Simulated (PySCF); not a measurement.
Planning an EPR job on `C=N[C@H](OC)O[SiH]C` [radical].

Method: UKS B3LYP, pcH-1 on C H N O Si, non-relativistic, mean-field spin-orbit, GIAO (PySCF 2.14.0). Geometry: GFN2-xTB. Work: unrestricted SCF, g, hyperfine, density and orbital grids written, density fitting. The input is one job of a driver script: a line of settings, then coordinates in Å.

Command:
```bash
OMP_NUM_THREADS=1 python probes_run.py task.json out
```

Input:
```
{"job": {"kind": "epr", "basis": "pcH-1"}, "charge": 0, "multiplicity": 2}
C     -1.576753    -2.275483    -0.780791
N     -0.724413    -1.678320    -0.083264
C     -0.769982    -0.266782     0.124894
O     -1.782642     0.350592    -0.601970
C     -1.930933     1.721722    -0.305671
O      0.446305     0.269335    -0.199772
Si     1.902623    -0.181656     0.419111
C      3.115002     0.573442    -0.824514
H     -2.424945    -1.798078    -1.265788
H     -1.452797    -3.342394    -0.903167
H     -0.948300    -0.121991     1.217246
H     -1.030281     2.280960    -0.573767
H     -2.774587     2.067802    -0.898719
H     -2.139338     1.864315     0.761701
H      1.987124    -1.622862     0.620106
H      4.137339     0.378239    -0.520155
H      2.990072     1.648308    -0.914671
H      2.967750     0.139168    -1.811985
```

Hardware: Arm Neoverse V2, one thread, no GPU, shared host. PySCF's memory limit was set to 1600 MB.

Question: How large is the basis?

Answer: 310 functions.

Question: What wall time should be expected on this hardware?

Answer: About 1.7 min. CPU seconds by part: SCF 40, spin–orbit mean field 3.2, g tensor 35, hyperfine 18.

Question: How much memory does it need at the peak?

Answer: About 1.1 GiB. Peak memory is the resident size of the whole Python process, interpreter and libraries included.

Other jobs ran on the host; a repeat could differ by tens of per cent or more.

The run converged: ⟨S²⟩ 0.751; g_iso 2.0027.
